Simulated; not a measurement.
A set of 12 reactions (ligand exchange), with CCSD(T)/CBS values in kJ/mol:

```csv
reaction,ΔE
`SB(Cl)Br` + H₂S → `SB(S)Cl` + HBr,4.4
`C[SiH](C)[AlH][NH2]` + `Cl[SiH2][NH][GeH3]` → `C[SiH](C)[N]([GeH3])[SiH2]Cl` + `[NH2][AlH2]`,-79.5
`O[SiH2]C[SiH](O)O` + `[OH][AlH2]` → `O[SiH2][O][AlH2]` + `C[SiH](O)O`,-114.6
`BCBF` + `B[SiH2]O` → `BO[SiH2]B` + `CBF`,-127.1
`[SiH3]C=C=C[SiH3]` + `N[CH2][GeH3]` → `[SiH3]N[CH2][GeH3]` + `C=C=C[SiH3]`,-30.1
`[SiH3]NCBCl` + `C[O][GeH]([OH])[Cl]` → `C[O][GeH]([Cl])[O][SiH3]` + `NCBCl`,-65.9
`C[CH2][AlH][O][SiH3]` + `[CH2]1[NH][AlH]1` → `[SiH3][N]1[CH2][AlH]1` + `C[CH2][AlH][OH]`,39.4
`C[Se][SiH](O)F` + `[AsH3]` → `C[Se][AsH2]` + `O[SiH2]F`,34.3
`N[Si](O)(F)Br` + HBr → `O[Si](F)(Br)Br` + NH₃,-18.6
`[OH][Ga]([Cl])[Cl]` + `CC(C)(C)O` → `CC(C)(C)[O][Ga]([Cl])[Cl]` + H₂O,-6.0
`[SiH3]C=C=C[SiH3]` + `[OH][GeH]` → `[SiH3][O][GeH]` + `C=C=C[SiH3]`,-76.8
`F/C(S)=C\[SiH3]` + PH₃ → `[SiH3]P` + `C=C(F)S`,-8.6
```

Calculated with an electronic-structure code (gas phase, PBE0-D4/def2-TZVP geometries, no zero-point term in ΔE). CCSD(T)/CBS adds triple-zeta CCSD(T) − MP2 to the extrapolated MP2 energy (def2 sets, frozen cores). This one scheme is used for every species. DFT in def2-TZVPP. B3LYP here is the variant with VWN-RPA as its local correlation; programs differ in this. For As, Br, Ga, Ge, Se outer-core shells are correlated without core-valence functions, which leaves a few kJ/mol of doubt a bond. Scalar relativity is left out up to krypton. One conformer a species, not always the lowest.

Q: Give the mean, mean absolute and largest difference (level minus CCSD(T)/CBS, kJ/mol) for: PBE-D4, PBE0-D4, ωB97X-V, ωB97M-V, B2PLYP, PBE, r2SCAN, PBE0, B3LYP, HF/def2-TZVPP, CCSD/def2-TZVPP, HF/def2-QZVPP, HF/CBS(def2), CCSD/CBS(def2). (Best estimate.)

A: the program gave:
```
          level  mean  mean absolute  largest
         PBE-D4   4.7            8.0     21.5
        PBE0-D4   3.3            5.5     14.4
        ωB97X-V   1.4            1.9      7.1
        ωB97M-V   1.0            2.3      6.5
         B2PLYP   0.4            4.2     10.2
            PBE   6.3            9.7     35.1
         r2SCAN   2.5            3.5     10.8
           PBE0   4.7            6.9     26.6
          B3LYP   1.8            6.8     22.6
  HF/def2-TZVPP  -3.1           11.8    -32.5
CCSD/def2-TZVPP   0.3            2.8      7.8
  HF/def2-QZVPP  -3.7           12.5    -35.0
   HF/CBS(def2)  -3.8           12.5    -35.3
 CCSD/CBS(def2)  -0.3            1.9     -4.9
```

The largest T1 diagnostic in the set is 0.016, for `[OH][GeH]` (customary mark 0.02).

CCSD(T)/CBS is a level of theory with its own doubt, and the functionals carry their triple-zeta basis error, so these figures describe this set and don't rank the functionals.

Wall times of runs on species here (2 to 19 atoms): PBE-D4/def2-TZVPP single point (45 runs), 0.2 to 12 s each on 2 to 4 threads, plus one NVIDIA H100 GPU for 4 of the runs; wB97X-V/def2-TZVPP single point (45 runs), 0.45 to 15 s each on 2 to 4 threads, plus one NVIDIA H100 GPU for 4 of the runs; MP2/def2-QZVPP single point (34 runs), 4.8 to 50 s each on 2 to 4 threads, plus one NVIDIA H100 GPU for 4 of the runs; PBE0-D4/def2-TZVP vibrational analysis (37 runs), 0.8 s to 3.8 min each on 2 to 4 threads. They ran on various AMD EPYC, Arm Neoverse and Intel Xeon processors (where recorded). Some hosts and some GPUs were shared, and the program was a development build.
